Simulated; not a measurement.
Values are calculated unless marked as measured or tabulated.
Spin polarisation of the 6p2 shell in At3+. Start: [Hg] 6p(up 1, down 1); electrons of 6p are moved from spin down to spin up, other shells keep equal spins. Level of theory: scalar-relativistic Kohn-Sham, PBEsol, spin-polarised, spherical densities, finite nucleus; Fermi nuclear charge, rms radius of each element as measured or else 0.836 A^(1/3) + 0.57 fm (a radial shooting solver on a logarithmic mesh with Libxc functionals).

| moment (Bohr magnetons) | E - E(0) (eV) | e(6p up) (eV) | e(6p down) (eV) | 6s down minus up (eV) | 5d down minus up (eV) | 5p down minus up (eV) |
|---|---|---|---|---|---|---|
| 0 | 0.000 | -32.381 | -32.381 | 0.000 | 0.000 | 0.000 |
| 0.5 | -0.059 | -32.605 | -32.136 | 0.397 | 0.085 | 0.036 |
| 1 | -0.235 | -32.810 | -31.868 | 0.797 | 0.171 | 0.073 |
| 1.5 | -0.530 | -32.997 | -31.579 | 1.203 | 0.258 | 0.109 |
| 2 | -0.944 | -33.168 | -31.267 | 1.615 | 0.348 | 0.146 |

At moment 2 the spin-polarisation energy is -0.944 eV and the 6p exchange splitting 1.901 eV, that is 0.950 eV per Bohr magneton; E = -I m^2/4 would give I = 0.944 eV.

Timing: 5 timed runs behind this needed 0.45 to 0.48 s of wall time each (median 0.48 s), on one thread (processor not recorded).
